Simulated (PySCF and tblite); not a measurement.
Values are calculated unless marked as measured or tabulated.
Stationary points of 3,3-dibromoacrylic acid at GFN2-xTB, in Å:

Structure A

```
 1 O     1.118   -0.490    1.536
 2 C     1.057   -0.291    0.355
 3 O     2.141   -0.413   -0.425
 4 C    -0.185    0.099   -0.355
 5 C    -1.356    0.267    0.265
 6 Br   -2.898    0.763   -0.705
 7 Br   -1.648    0.049    2.095
 8 H     1.974   -0.231   -1.359
 9 H    -0.135    0.255   -1.425
```

Structure B

```
 1 O     1.139   -0.485    1.433
 2 C     1.025   -0.177    0.282
 3 O     2.099   -0.085   -0.558
 4 C    -0.240    0.212   -0.368
 5 C    -1.412    0.271    0.273
 6 Br   -2.983    0.802   -0.624
 7 Br   -1.672   -0.154    2.072
 8 H     2.227   -0.870   -1.099
 9 H    -0.183    0.487   -1.411
```

Structure C

```
 1 O     1.147   -0.643    1.232
 2 C     0.950   -0.285    0.101
 3 O     1.897   -0.286   -0.845
 4 C    -0.327    0.207   -0.442
 5 C    -1.441    0.315    0.284
 6 Br   -3.039    0.954   -0.481
 7 Br   -1.590   -0.130    2.093
 8 H     2.736   -0.611   -0.483
 9 H    -0.318    0.485   -1.485
```

Geometries: GFN2-xTB; energies: PBE0/pcSseg-1 + D3(BJ); zero-point and thermal terms from GFN2-xTB harmonic modes (soft modes blended into free rotors).

Which structure is a saddle point, and along which motion?

B: one imaginary mode (579i cm⁻¹ at GFN2-xTB, mostly on H8), along the rotation about the C2–O3 bond (torsion O1–C2–O3–H from 0° to 180°, rising).

Give their symmetry and energies above the lowest.

A Cs, 6.8 kcal/mol; B C1, 13.1 kcal/mol; C Cs, 0.0 kcal/mol.

Spin–orbit effects of heavy atoms on shieldings are missing.

Run time: the run behind this (9 atoms in its input) took 78 s on one thread of Arm Neoverse V1, with a peak memory of 0.78 GiB. The host was shared with other jobs, which can slow a run.
